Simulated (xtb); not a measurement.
xtb input (GFN-FF):

```bash
xtb mol.xyz --gfnff --opt tight --chrg 0 --uhf 0
```
mol.xyz:
```
4

Nb     0.04696033    -0.06705976    -0.18420326
O     -1.37568317    -0.96807536     0.15609525
O     -0.43373198     1.54784782    -0.51969561
F      1.39443864    -0.20985882     1.16234849
```

Output:

```
           -------------------------------------------------
          |                Calculation Setup                |
           -------------------------------------------------

          ==================== Thresholds ====================
          CN  :   150.00000
          rep :   500.00000
          disp:  2500.00000
          HB1 :   250.00000
          HB2 :   450.00000

          Pauling EN used:
          Z : 8  EN :  3.44
          Z : 9  EN :  3.98
          Z :41  EN :  1.60
          electric field strengths (au): 0.000

           -------------------------------------------------
          |           Force Field Initialization            |
           -------------------------------------------------

          distances ...
          ----------------------------------------
          generating topology and atomic info file ...
          pair mat ...
          computing topology distances matrix with Floyd-Warshall algo ...
          making topology EEQ charges ...
          #fragments for EEQ constrain: 1
          ----------------------------------------
          generating topology and atomic info file ...
          pair mat ...
          computing topology distances matrix with Floyd-Warshall algo ...
          making topology EEQ charges ...
          #fragments for EEQ constrain: 1
          rings ...
          # BATM   0
          # H in HB   0
          doing iterative Hueckel for 3 subsystem(s) ...

  atom   neighbors  erfCN metchar sp-hybrid imet pi  qest     coordinates
    1  Nb      3    2.79   0.01         2    2    0   0.571    0.088742   -0.126725   -0.348094
    2  O       1    0.98   0.00         2    0    0  -0.242   -2.599664   -1.829397    0.294977
    3  O       1    0.98   0.00         2    0    0  -0.242   -0.819635    2.925008   -0.982082
    4  F       1    0.98   0.00         0    0    0  -0.086    2.635107   -0.396576    2.196520

          #atoms :   4
          #bonds :   3
          #angl  :   3
          #tors  :   0
          #nmol  :   1
          #optfrag :   1
           -------------------------------------------------
          |                   G F N - F F                   |
          |          A general generic force-field          |
          |                  Version 1.0.3                  |
           -------------------------------------------------
          Number of HB bonds (bound hydrogen)     0
          Number of HB bonds (unbound hydrogen)   0
          Number of XB bonds                      0

[...]
   maximum displ.:     0.0004370 α      in ANC's #1, #4, #3, ...

   *** GEOMETRY OPTIMIZATION CONVERGED AFTER 13 ITERATIONS ***

------------------------------------------------------------------------
 total energy gain   :        -0.0059322 Eh       -3.7225 kcal/mol
 total RMSD          :         0.4724817 a0        0.2500 Å
 total power (kW/mol):        -1.1980672 (step)********** (real)
------------------------------------------------------------------------

 ANCopt (total)                0 d,  0 h,  0 min,  0.001 sec
 optimizer setup                ...        0 min,  0.000 sec (  9.556%)
 model hessian                  ...        0 min,  0.000 sec ( 11.839%)
 ANC generation                 ...        0 min,  0.000 sec (  8.656%)
 coordinate transformation      ...        0 min,  0.000 sec (  3.104%)
 single point calculation       ...        0 min,  0.000 sec ( 13.884%)
 optimization log               ...        0 min,  0.000 sec ( 12.425%)
 hessian update                 ...        0 min,  0.000 sec (  1.368%)
 rational function              ...        0 min,  0.000 sec ( 16.493%)

================
 final structure:
================
4
 xtb: 6.7.1
Nb          -0.13091816078218        0.08413377409976        0.13074398431729
O           -1.34931881792476       -1.15702158082287        0.09132063004611
O           -0.30750781056132        1.62562414570252       -0.65611337745694
F            1.41972860926826       -0.24988245897941        1.04859363309354

 Bond Distances (Angstroems)
 ---------------------------
Nb1-O2=1.7397        Nb1-O3=1.7397        Nb1-F4=1.8326        O2-Nb1=1.7397        O3-Nb1=1.7397        F4-Nb1=1.8326
 Nb O  Rav=1.7397 sigma=0.0000  Rmin=1.7397  Rmax=1.7397     2
 Nb F  Rav=1.8326 sigma=0.0000  Rmin=1.8326  Rmax=1.8326     1

 selected bond angles (degree)
 --------------------
O3-Nb1-O2=123.42               F4-Nb1-O2=118.29               F4-Nb1-O3=118.29

 selected dihedral angles (degree)
 ---------------------------------

           -------------------------------------------------
          |                Final Singlepoint                |
           -------------------------------------------------
         :::::::::::::::::::::::::::::::::::::::::::::::::::::
         ::                     SUMMARY                     ::
         :::::::::::::::::::::::::::::::::::::::::::::::::::::
         :: total energy              -0.642167690819 Eh    ::
         :: gradient norm              0.000063263154 Eh/a0 ::
         ::.................................................::
         :: bond energy               -0.385156635655 Eh    ::
         :: angle energy               0.000069109541 Eh    ::
         :: torsion energy             0.000000000000 Eh    ::
         :: repulsion energy           0.014904487429 Eh    ::
         :: electrostat energy        -0.270757487067 Eh    ::
         :: dispersion energy         -0.001227165067 Eh    ::
         :: HB energy                  0.000000000000 Eh    ::
         :: XB energy                  0.000000000000 Eh    ::
         :: bonded atm energy          0.000000000000 Eh    ::
         :: external energy            0.000000000000 Eh    ::
         :: add. restraining           0.000000000000 Eh    ::
         :: total charge              -0.000000000000 e     ::
         :::::::::::::::::::::::::::::::::::::::::::::::::::::

           -------------------------------------------------
          |                Property Printout                |
           -------------------------------------------------

molecular dipole:
                 x           y           z       tot (Debye)
 q only:        0.302      -0.065       0.179       0.907
           -------------------------------------------------
          |                Geometry Summary                 |
           -------------------------------------------------

      molecular mass/u    :      143.9035860
   center of mass at/Å    :       -0.0812961       0.0734280       0.1600531
  moments of inertia/u·Å² :        0.7509438E+02   0.8506279E+02   0.1601572E+03
rotational constants/cm⁻¹ :        0.2244859E+00   0.1981787E+00   0.1052568E+00

 * 3 selected distances

     #   Z          #   Z                                           value/Å
     1  41 Nb       2   8 O                                       1.7396901 (min)
     1  41 Nb       3   8 O                                       1.7396901
     1  41 Nb       4   9 F                                       1.8326268 (max)

 * 2 distinct bonds (by element types)

   Z      Z             #   av. dist./Å        max./Å        min./Å
   8 O   41 Nb          2     1.7396901     1.7396901     1.7396901
   9 F   41 Nb          1     1.8326268     1.8326268     1.8326268

optimized geometry written to: xtbopt.xyz

           -------------------------------------------------
          | TOTAL ENERGY               -0.642167690819 Eh   |
          | GRADIENT NORM               0.000063263154 Eh/α |
           -------------------------------------------------
########################################################################
[WARNING] Runtime exception occurred
-1- gfnff_setup: Could not read topology file.
########################################################################

------------------------------------------------------------------------
------------------------------------------------------------------------
 total:
Note: The following floating-point exceptions are signalling: IEEE_UNDERFLOW_FLAG IEEE_DENORMAL
normal termination of xtb
 SCF:
 ANC optimizer:
```
